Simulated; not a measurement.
Reactions of H7InN2Si, SMILES `N[SiH2][NH][InH2]`.

Isolated molecules relaxed with PBE0-D4/def2-TZVP; ΔE leaves out vibrations. CCSD(T)/CBS is the MP2 limit (def2-TZVPP, def2-QZVPP) plus CCSD(T) − MP2 in def2-TZVPP, frozen cores. This one scheme is used for every species. DFT in def2-TZVPP. Elements past krypton have def2 core potentials. For Ga, Ge, In outer-core shells are correlated without core-valence functions, which leaves a few kJ/mol of doubt a bond. Scalar relativity is left out up to krypton. One conformer a species, not always the lowest. Close contacts that the SMILES don't draw, and that count in the energies: In···N 2.39 Å in `N[SiH2][NH][InH2]`.

| reaction | HF/CBS(def2) (kcal/mol) | RPA@PBE/def2-TZVPP (kcal/mol) | B97M-V (kcal/mol) |
| --- | --- | --- | --- |
| `N[SiH2][NH][InH2]` + `[NH2][GaH][OH]` → `[OH][GaH][NH][InH2]` + `N[SiH2]N` | 2.5 | 4.4 | 4.6 |
| `N[SiH2][NH][InH2]` + `[SH][GeH3]` → `N[SiH2][GeH2][SH]` + `[NH2][InH2]` | 21.2 | 20.7 | 21.0 |
| `N[SiH2][NH][InH2]` + `CCO` → `CC[O][InH2]` + `N[SiH2]N` | 2.5 | 6.1 | 3.2 |
| `N[SiH2][NH][InH2]` + H₂O → `[OH][InH2]` + `N[SiH2]N` | -1.0 | 4.6 | 1.8 |

(1) Give the CCSD(T)/CBS values in the same order. (Best estimate.)

Largest T1 diagnostic: 0.017, for `[OH][InH2]`.

## Answers

(1) The program gave: 5.5, 21.0, 5.9, 5.5 kcal/mol.

Wall-clock times of runs on species here (3 to 11 atoms): PBE0-D4/def2-TZVPP single point (11 runs), 0.2 to 5.5 s each; PBE0-D4/def2-TZVP vibrational analysis (11 runs), 0.8 s to 5.3 min each. They ran on 2 to 4 threads of various AMD EPYC, Arm Neoverse and Intel Xeon processors (where recorded). Some hosts were shared, and the program was a development build.
